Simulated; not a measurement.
Reactions of `[F][GeH2][I]`.

Gas-phase electronic energies from the program, PBE0-D4/def2-TZVP geometries. CCSD(T)/CBS is the MP2 limit (def2-TZVPP, def2-QZVPP) plus CCSD(T) − MP2 in def2-TZVPP, frozen cores. This one scheme is used for every species. DFT in def2-TZVPP. B3LYP here is the variant with VWN-RPA as its local correlation; programs differ in this. Elements past krypton have def2 core potentials. For Ge, I outer-core shells are correlated without core-valence functions, which leaves a few kJ/mol of doubt a bond. Scalar relativity is left out up to krypton. Each species was taken in one conformer, which may not be the lowest.

```json
{"reaction": "`[F][GeH2][I]` + H₂ → `[F][GeH3]` + HI", "B3LYP-D4 (kJ/mol)": "65", "CCSD(T)/CBS(def2) (kJ/mol)": "67"}
{"reaction": "`[F][GeH2][I]` + `CC(C)Cl` → `C[CH](Cl)[GeH2][F]` + `CI`", "B3LYP-D4 (kJ/mol)": "113", "CCSD(T)/CBS(def2) (kJ/mol)": "107"}
{"reaction": "`[F][GeH2][I]` + `CO[SiH](I)OC` → `[I][GeH2][I]` + `CO[SiH](F)OC`", "B3LYP-D4 (kJ/mol)": "-90", "CCSD(T)/CBS(def2) (kJ/mol)": "-92"}
{"reaction": "`[F][GeH2][I]` + `FCCCl` → `[F][GeH2][CH2]Cl` + `FCI`", "B3LYP-D4 (kJ/mol)": "125", "CCSD(T)/CBS(def2) (kJ/mol)": "124"}
```

Largest T1 diagnostic: 0.012, for `[F][GeH3]`.

Wall times of runs on species here: PBE0-D4/def2-TZVP vibrational analysis (8 runs), 0.15 s to 3.4 min each. They ran on 2 to 4 threads of AMD EPYC or Arm Neoverse V1 (where recorded). Some shared hosts; development build.
